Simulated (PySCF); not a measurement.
C$_{4}$H$_{10}$N (SMILES CC(C)(C)[NH]), doublet, geometry from GFN2-xTB; DF-B3LYP/cc-pVDZ (PySCF).

The PySCF input:
```python
from pyscf import gto, scf, dft

mol = gto.Mole()
mol.atom = '''
    C     0.190152    1.210247   -0.903000
    C     0.032423    0.042084    0.081521
    C     0.525505   -1.264212   -0.615434
    C    -1.446349   -0.163961    0.454907
    N     0.773886    0.156890    1.262454
    H    -0.401783    1.040118   -1.799228
    H    -0.145686    2.134156   -0.435420
    H     1.233047    1.329205   -1.193558
    H     0.431501   -2.099784    0.071159
    H    -0.080138   -1.443924   -1.499529
    H     1.568251   -1.159588   -0.903888
    H    -1.527983   -0.958470    1.190197
    H    -1.842048    0.749692    0.890919
    H    -2.029092   -0.420899   -0.425610
    H     1.566350    0.786318    1.159818
'''
mol.basis = 'cc-pvdz'
mol.charge = 0
mol.spin = 1
mol.verbose = 4
mol.build()

mf = dft.UKS(mol)
mf.xc = 'b3lyp'
mf.grids.level = 7
mf = mf.density_fit(auxbasis='def2-universal-jkfit')
mf.kernel()
```

Question: What does PySCF print? Leave out banner, timings and long lists.

Answer: 
```
PySCF version 2.14.0

[INPUT] verbose = 4
[INPUT] num. atoms = 15
[INPUT] num. electrons = 41
[INPUT] charge = 0
[INPUT] spin (= nelec alpha-beta = 2S) = 1
[INPUT] symmetry False subgroup None
[INPUT] Mole.unit = angstrom
[INPUT] Symbol           X                Y                Z      unit          X                Y                Z       unit  Magmom
[INPUT]  1 C      0.190152000000   1.210247000000  -0.903000000000 AA    0.359335202038   2.287035373076  -1.706422690482 Bohr   0.0
[INPUT]  2 C      0.032423000000   0.042084000000   0.081521000000 AA    0.061270590137   0.079527234226   0.154052363401 Bohr   0.0
[INPUT]  3 C      0.525505000000  -1.264212000000  -0.615434000000 AA    0.993060527090  -2.389014443389  -1.163001707746 Bohr   0.0
[INPUT]  4 C     -1.446349000000  -0.163961000000   0.454907000000 AA   -2.733203490539  -0.309841385110   0.859649642148 Bohr   0.0
[INPUT]  5 N      0.773886000000   0.156890000000   1.262454000000 AA    1.462432591635   0.296479131683   2.385692304862 Bohr   0.0
[INPUT]  6 H     -0.401783000000   1.040118000000  -1.799228000000 AA   -0.759259831506   1.965538157230  -3.400048155649 Bohr   0.0
[INPUT]  7 H     -0.145686000000   2.134156000000  -0.435420000000 AA   -0.275306640183   4.032970347097  -0.822824549158 Bohr   0.0
[INPUT]  8 H      1.233047000000   1.329205000000  -1.193558000000 AA    2.330121128717   2.511833413403  -2.255497733784 Bohr   0.0
[INPUT]  9 H      0.431501000000  -2.099784000000   0.071159000000 AA    0.815418712476  -3.968016680744   0.134471021298 Bohr   0.0
[INPUT] 10 H     -0.080138000000  -1.443924000000  -1.499529000000 AA   -0.151438872170  -2.728620904686  -2.833699125843 Bohr   0.0
[INPUT] 11 H      1.568251000000  -1.159588000000  -0.903888000000 AA    2.963564884575  -2.191303737332  -1.708100767281 Bohr   0.0
[INPUT] 12 H     -1.527983000000  -0.958470000000   1.190197000000 AA   -2.887469392991  -1.811245798612   2.249146364279 Bohr   0.0
[INPUT] 13 H     -1.842048000000   0.749692000000   0.890919000000 AA   -3.480966228303   1.416712557777   1.683592909171 Bohr   0.0
[INPUT] 14 H     -2.029092000000  -0.420899000000  -0.425610000000 AA   -3.834428161546  -0.795383836103  -0.804286335876 Bohr   0.0
[INPUT] 15 H      1.566350000000   0.786318000000   1.159818000000 AA    2.959972515212   1.485925666816   2.191738374341 Bohr   0.0

nuclear repulsion = 190.835042075897
number of shells = 55
number of NR pGTOs = 200
number of NR cGTOs = 120
basis = cc-pvdz
ecp = {}

******** <class 'pyscf.df.df_jk.DFUKS'> ********
method = DFUKS
initial guess = minao
damping factor = 0
level_shift factor = 0
DIIS = <class 'pyscf.scf.diis.CDIIS'>
diis_start_cycle = 1
diis_space = 8
diis_damp = 0
SCF conv_tol = 1e-09
SCF conv_tol_grad = None
SCF max_cycles = 50
direct_scf = False
number electrons alpha = 21  beta = 20
XC library pyscf.dft.libxc version 7.1.2
    S. Lehtola, C. Steigemann, M. J. T. Oliveira, and M. A. L. Marques,  SoftwareX 7, 1–5 (2018)
XC functionals = b3lyp
    P. J. Stephens, F. J. Devlin, C. F. Chabalowski, and M. J. Frisch,  J. Phys. Chem. 98, 11623 (1994)
radial grids:
    Treutler-Ahlrichs [JCP 102, 346 (1995); DOI:10.1063/1.469408] (M4) radial grids

becke partition: Becke, JCP 88, 2547 (1988); DOI:10.1063/1.454033
pruning grids: <function nwchem_prune>
grids dens level: 7
symmetrized grids: False
atomic radii adjust function: <function treutler_atomic_radii_adjust>
small_rho_cutoff = 0
Set gradient conv threshold to 3.16228e-05
tot grids = 932592
******** <class 'pyscf.df.df.DF'> ********
auxbasis = def2-universal-jkfit
init E= -213.379807282842

cycle= 1 E= -213.083645099937  delta_E= 0.296  |g|= 0.312  |ddm|= 2.44
cycle= 2 E= -213.077543419451  delta_E= 0.0061  |g|= 0.344  |ddm|= 0.669
cycle= 3 E= -213.140178948099  delta_E= -0.0626  |g|= 0.0218  |ddm|= 0.361
cycle= 4 E= -213.140391991423  delta_E= -0.000213  |g|= 0.0162  |ddm|= 0.0404
cycle= 5 E= -213.140526183138  delta_E= -0.000134  |g|= 0.00458  |ddm|= 0.0173
cycle= 6 E= -213.140538400204  delta_E= -1.22e-05  |g|= 0.00108  |ddm|= 0.00552
cycle= 7 E= -213.140538993352  delta_E= -5.93e-07  |g|= 0.000731  |ddm|= 0.00162
cycle= 8 E= -213.140539280977  delta_E= -2.88e-07  |g|= 0.000158  |ddm|= 0.000894
cycle= 9 E= -213.14053930065  delta_E= -1.97e-08  |g|= 4.63e-05  |ddm|= 0.000259
cycle= 10 E= -213.140539303836  delta_E= -3.19e-09  |g|= 1.81e-05  |ddm|= 0.000118
cycle= 11 E= -213.140539304347  delta_E= -5.11e-10  |g|= 1.2e-05  |ddm|= 4.7e-05
Extra cycle  E= -213.1405393045  delta_E= -1.53e-10  |g|= 1.27e-05  |ddm|= 3.17e-05
converged SCF energy = -213.1405393045  <S^2> = 0.75328293  2S+1 = 2.0032802
```
